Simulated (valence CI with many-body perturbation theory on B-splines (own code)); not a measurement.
Values are calculated unless marked as measured or tabulated.
## Sensitivity of CI+MBPT for Fl¹⁰¹⁺

Method: relativistic CI+MBPT: three valence electrons over a frozen Dirac-Fock core [Ne], radial functions for each j: 6 s, 6 p, 5 d, 3 f, 1 g, with the one-electron correlation potential Σ1, the two-electron term Σ2, the three-electron term Σ3, Breit, model QED; selected CI, second order for the rest, scaled by the run's own slope (own B-spline code, finite nucleus).

No measured spectrum was set against this ion. As an estimate, large intervals hold to a few tenths of a per cent, small ones and those within an open d or f shell to about a per cent. The start configuration was taken from a lighter ion of the sequence.

The reference run has the lowest level (3s^2 3p1/2) J=1/2 and an ionisation energy of 20616.5 eV. Its largest variational space holds 2895 state functions.

Levels are named by their leading jj configuration (3d3/2^4 stands for four electrons in 3d with j = 3/2), which in mixed levels can hold well under half, so a name can repeat and another be missing. Letters in brackets count levels of one name in rising energy.

Changed runs:
A. QED terms on → off
B. scale of Σ1 1 → 0; scale of Σ2 1 → 0; three-electron term on → off; cutoff of virtual states (hartree) 25992 → 72120
C. scale of Σ1 1 → 0
D. size limit of the variational space 10000 → 300; second order for the rest on → off (bad on purpose)

Excitation energies of the reference run in × 10³ cm⁻¹, and shifts in cm⁻¹:

| Level | Reference | A | B | C | D |
| --- | --- | --- | --- | --- | --- |
| (3s 3p1/2^2) J=1/2 | 2659.9 | +159540 | +6011 | +4479 | -152 |
| (3s^2 3p3/2) J=3/2 | 27073 | +7574 | -9509 | -6616 | +1124 |
| (3s 3p1/2 3p3/2) J=3/2 [a] | 29246 | +163441 | -7253 | -2186 | +425 |
| (3s 3p1/2 3p3/2) J=5/2 | 29510 | +165097 | -4950 | -2172 | +583 |
| (3s 3p1/2 3p3/2) J=3/2 [b] | 29723 | +133885 | -4032 | -2376 | +728 |
| (3s 3p1/2 3p3/2) J=1/2 | 29937 | +165407 | -322 | -2185 | +216 |
| (3s^2 3d3/2) J=3/2 | 30449 | +99029 | +2830 | -2745 | +1426 |
| (3s 3p1/2 3d3/2) J=3/2 [a] | 32146 | +230075 | -1379 | +1561 | +306 |
| (3p1/2^2 3p3/2) J=3/2 | 32445 | +286786 | +3299 | +1965 | +1353 |
| (3s 3p1/2 3d3/2) J=5/2 | 32445 | +223151 | +1087 | +1503 | +521 |
| (3s 3p1/2 3d3/2) J=1/2 | 32891 | +223180 | +6362 | +1484 | +297 |
| (3s 3p1/2 3d3/2) J=3/2 [b] | 33094 | +252101 | +8609 | +1670 | +1912 |
| Ionisation energy (eV) | 20616.5 | +7.7 | -2.1 | -1.9 | -0.14 |

Timing: 5 timed runs behind this needed 7 to 10 s of wall time each (median 10 s), on one thread of Arm Neoverse V1. The hosts were shared with other jobs, which can slow a run.
